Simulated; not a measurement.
Consider the formal exchange of groups at a B–O bond: `OB(O)CF` + SiH₄ → `OB([SiH3])CF` + H₂O.

Calculated with an electronic-structure code (gas phase, PBE0-D4/def2-TZVP geometries, no zero-point term in ΔE). CCSD(T)/CBS is the MP2 limit (def2-TZVPP, def2-QZVPP) plus CCSD(T) − MP2 in def2-TZVPP, frozen cores. This one scheme is used for every species. DFT in def2-TZVPP. B3LYP here is the variant with VWN-RPA as its local correlation; programs differ in this. One conformer a species, not always the lowest.

| level | ΔE (kJ/mol) | difference from CCSD(T)/CBS |
| --- | --- | --- |
| PBE-D4 | 127.3 | -9.2 |
| r2SCAN-D4 | 141.2 | 4.7 |
| B3LYP-D4 | 142.2 | 5.7 |
| PBE0 | 136.0 | -0.5 |
| B3LYP | 147.4 | 10.9 |
| MP2/def2-TZVPP | 145.5 | 9.0 |
| HF/def2-QZVPP | 165.5 | 29.0 |
| HF/CBS(def2) | 165.5 | 29.0 |
| MP2/CBS(def2) | 140.2 | 3.7 |
| CCSD/CBS(def2) | 139.3 | 2.8 |
| CCSD(T)/CBS | 136.5 | 0 |

Largest T1 diagnostic among the species: 0.013.

The D4 term adds −5.2 kJ/mol with B3LYP and −3.0 kJ/mol with PBE0; it sums over pairs of atoms, weighted by their polarisabilities, and B3LYP, whose exchange is more repulsive, gets the larger term. From PBE to PBE0 (25 % exact exchange), in def2-TZVPP and without D4, ΔE moves by +5.4 kJ/mol. In def2-TZVPP, CCSD(T) changes the Hartree–Fock value by −23.6 kJ/mol (the triples alone add −2.8 kJ/mol) and MP2 changes it by −19.9 kJ/mol.

CCSD(T)/CBS has its own doubt, a few kJ/mol and more with outer-core shells, so smaller differences from it don't rank the levels.

Wall times of runs on species here (3 to 11 atoms): PBE-D4/def2-TZVPP single point (4 runs), 0.25 to 2.9 s each; CCSD(T)/def2-TZVPP single point (4 runs), 0.3 s to 2.3 min each. They ran on 2 to 4 threads of Arm Neoverse V1 or Arm Neoverse V2 (where recorded). Some hosts were shared with other jobs. The program was a development build.
